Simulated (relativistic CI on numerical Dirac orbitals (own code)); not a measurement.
# Calculated levels, Ra15+

Calculated at this level of theory: Dirac-Coulomb-Breit CI, KLI orbitals optimised for each configuration, a model potential for QED, unscaled Slater integrals (own radial code, finite nucleus).

CI space (outside the closed core [Kr] 4d10 4f14): 5s2.5p6.5d5, 5s2.5p6.5d4.5f, 5s2.5p5.5d6, 5s2.5p6.5d4.6s, 5s2.5p6.5d4.6p, 5s.5p6.5d6, 5s2.5p6.5d3.5f.6s, 5s2.5p6.5d3.6s.6p, 5s2.5p6.5d4.7s, 5s2.5p6.5d3.6s2, 5s2.5p6.5d2.5f.6s2, 5s2.5p6.5d2.6s2.6p, 5s2.5p6.5d2.6s2.7s, 5p6.5d7, 5p5.5d8. Double excitations out of closed p, d and f shells are left out; levels of such configurations are missing from the list, as are those of other unlisted configurations, and high levels can miss mixing partners.

The lowest level is 5s2.5p6.5d5 4P_5/2, with 31 % of that term; Hund's rules for 5s2.5p6.5d5 give 6S with J = 5/2, of which the calculation keeps J, while another term leads.

```csv
No.,Configuration,Term,J,E (cm⁻¹),%,Next component (%),Lifetime (s)
1,5s2.5p6.5d5,4P,5/2,0,31,31 6S,
2,5s2.5p6.5d5,6S,5/2,36171,36,25 2F,5.66e-04
3,5s2.5p6.5d5,4G,7/2,57036,41,21 4D,9.34e-04
4,5s2.5p6.5d5,4D,3/2,58368,42,34 4P,3.12e-04
5,5s2.5p6.5d5,4G,11/2,61347,45,36 2H,
6,5s2.5p6.5d5,4G,9/2,67016,45,20 4F,5.56e-02
7,5s2.5p6.5d5,4D,5/2,69412,37,19 4G,1.35e-03
8,5s2.5p6.5d5,4P,1/2,72180,54,24 4D,1.11e-02
9,5s2.5p6.5d5,2F,7/2,80255,36,26 4F,5.60e-03
10,5s2.5p6.5d5,2D,5/2,92626,35,20 4G,1.95e-04
11,5s2.5p6.5d5,2D,3/2,98594,53,25 4F,1.25e-03
12,5s2.5p6.5d5,4D,7/2,102966,50,35 4G,4.05e-04
13,5s2.5p6.5d5,2I,11/2,106167,55,42 4G,5.61e-04
14,5s2.5p6.5d5,4G,9/2,109424,48,41 2G,5.79e-04
15,5s2.5p6.5d5,4D,1/2,111211,74,15 4P,3.18e-04
16,5s2.5p6.5d5,4P,3/2,115007,52,32 4F,1.65e-04
17,5s2.5p6.5d5,2I,13/2,116125,100,,2.58e-03
18,5s2.5p6.5d5,2F,5/2,118526,41,25 4D,3.14e-04
19,5s2.5p6.5d5,2H,9/2,128857,52,47 4F,2.26e-04
20,5s2.5p6.5d5,2G,7/2,132090,61,34 2F,8.91e-04
21,5s2.5p6.5d5,4F,5/2,133666,58,23 2D,2.38e-04
22,5s2.5p6.5d5,2D,3/2,138497,87,7 4F,5.67e-04
23,5s2.5p6.5d5,2S,1/2,144706,46,29 4P,2.48e-04
24,5s2.5p6.5d5,2F,7/2,145114,44,39 2G,3.63e-04
25,5s2.5p6.5d5,4P,5/2,155885,35,27 2F,9.85e-05
26,5s2.5p6.5d5,2G,9/2,158002,67,18 2H,5.68e-04
27,5s2.5p6.5d5,4F,7/2,170343,34,29 2F,1.45e-04
28,5s2.5p6.5d5,2H,11/2,175473,60,26 2I,1.65e-04
29,5s2.5p6.5d5,2D,3/2,176316,49,23 4D,1.18e-04
30,5s2.5p6.5d5,2D,5/2,182557,65,23 2F,1.90e-04
31,5s2.5p6.5d5,2P,3/2,185364,77,16 2D,3.40e-04
32,5s2.5p6.5d5,2G,9/2,188826,71,12 2H,2.08e-04
33,5s2.5p6.5d5,2D,5/2,195265,66,22 2F,1.91e-04
34,5s2.5p6.5d5,2G,7/2,199839,65,28 2F,1.96e-04
35,5s2.5p6.5d5,2P,1/2,216533,70,24 2S,1.71e-04
36,5s2.5p6.5d5,2D,3/2,239918,77,18 2P,1.15e-04
37,5s2.5p6.5d5,2D,5/2,243208,60,17 2F,7.19e-05
38,5d4(3P).6s,4P,1/2,582644,43,33 6D,3.70e-07
39,5d4(5D).6s,6D,3/2,618106,65,27 4P,4.89e-07
40,5d4(5D).6s,4D,1/2,631796,40,32 2P,1.86e-07
41,5d4(5D).6s,6D,5/2,636129,66,11 4D,4.88e-07
42,5d4(5D).6s,6D,7/2,642962,38,24 4F,4.29e-07
43,5d4(3F).6s,4F,9/2,643006,34,22 6D,3.31e-07
44,5d4(5D).6s,4D,3/2,651431,51,18 4F,1.97e-07
45,5d4(3H).6s,4H,7/2,652110,26,24 2G,2.44e-07
```

Energies count from the lowest computed level; lifetimes are radiative, by E1, M1, E2, M2, E3 decay to levels of this space only; some are left blank where a channel outside the calculation adds to the decay or the decay crosses a small, uncertain gap. Percentages are summed over parent terms; the parents shown are those of the largest component, closed shells are left out there.

The mean weight of the leading LS term, summed over parents, in these 45 levels is 53 %, and that of the leading jj configuration (from the same eigenvectors) 84 %, so jj coupling describes them better and the LS labels are nominal.

At this charge energies of transitions that change n are usually good to better than 1 %, and those within a shell (Δn = 0) to a few per cent. Terms inside the open d or f shell come out 10 to 20 % too wide with unscaled integrals. Levels and lines within the n = 5 or 6 shells can be off by up to 10 % or somewhat more, and those that change n by about 2 %, since core polarisation is missing.

LS names give the leading component of a level, which can be under half, so a name can repeat, a term be missing and a line seem to break the LS rules.

The calculation behind this took 2 s of wall time on one thread of Arm Neoverse V1. The host was shared with other jobs, which can slow a run.
